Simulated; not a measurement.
The dysprosium ion Dy3+, configuration [Xe] 4f9. Calculated with a radial shooting solver on a logarithmic mesh with Libxc functionals: Dirac Kohn-Sham, XLYP, spin-unpolarised, spherical densities, finite nucleus; open shells fill j = l - 1/2 first; Fermi nuclear charge, rms radius 5.2218 fm.

Spin-orbit splittings of the eigenvalues, e(l+1/2) - e(l-1/2), with zeta = 2 splitting/(2l+1) and mean radii in bohr:

[
 {"shell": "2p", "occ.": "6", "splitting (eV)": "800.5", "zeta (eV)": "533.7", "<r> j=l-1/2": "0.07437", "<r> j=l+1/2": "0.08143"},
 {"shell": "3p", "occ.": "6", "splitting (eV)": "166.2", "zeta (eV)": "110.8", "<r> j=l-1/2": "0.2238", "<r> j=l+1/2": "0.2372"},
 {"shell": "3d", "occ.": "10", "splitting (eV)": "36.29", "zeta (eV)": "14.52", "<r> j=l-1/2": "0.2096", "<r> j=l+1/2": "0.2138"},
 {"shell": "4p", "occ.": "6", "splitting (eV)": "37.28", "zeta (eV)": "24.85", "<r> j=l-1/2": "0.5397", "<r> j=l+1/2": "0.5702"},
 {"shell": "4d", "occ.": "10", "splitting (eV)": "6.770", "zeta (eV)": "2.708", "<r> j=l-1/2": "0.6018", "<r> j=l+1/2": "0.6125"},
 {"shell": "4f", "occ.": "9", "splitting (eV)": "0.9446", "zeta (eV)": "0.2699", "<r> j=l-1/2": "0.8018", "<r> j=l+1/2": "0.8139"},
 {"shell": "5p", "occ.": "6", "splitting (eV)": "5.162", "zeta (eV)": "3.441", "<r> j=l-1/2": "1.420", "<r> j=l+1/2": "1.511"},
 {"shell": "5d", "occ.": "0", "splitting (eV)": "0.4646", "zeta (eV)": "0.1858", "<r> j=l-1/2": "2.132", "<r> j=l+1/2": "2.172"}
]

Cost: the run behind this took 0.23 s of wall time on one thread (processor not recorded).
